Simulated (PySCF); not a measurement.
Gas-phase reaction: 2 CHF₃ + C₂HF₅ → CH₃CF₃ + 2 CF₄

Computed with PySCF (xtb for GFN2) and rigid-rotor harmonic-oscillator thermochemistry at 1 bar. † marks an energy on the PBE0/def2-TZVP geometry and frequencies; other levels use their own. MP2 freezes the core. 6-31G* has spherical d functions here. All species are closed-shell singlets. B3LYP is the form with VWN-RPA correlation. MP2 isn't extrapolated to the basis-set limit.

```
level               ΔH°(298 K), kJ
------------------  --------------
B3LYP/6-31G*                  -135
B3LYP/def2-TZVP†              -103
GFN2-xTB                       ___
HF/def2-TZVP†                 -120
M06-2X/def2-TZVP†             -115
MP2/def2-SVP†                 -149
MP2/def2-TZVPP†                ___
PBE0/def2-SVP†                -144
LDA/def2-TZVP†                -124
ωB97M-V/def2-TZVP†             ___
ωB97X-V/def2-TZVP†             ___
```

Task: What belongs in the gaps?

Result: 
- GFN2-xTB, ΔH°(298 K), kJ: -119
- MP2/def2-TZVPP†, ΔH°(298 K), kJ: -117
- ωB97M-V/def2-TZVP†, ΔH°(298 K), kJ: -118
- ωB97X-V/def2-TZVP†, ΔH°(298 K), kJ: -113
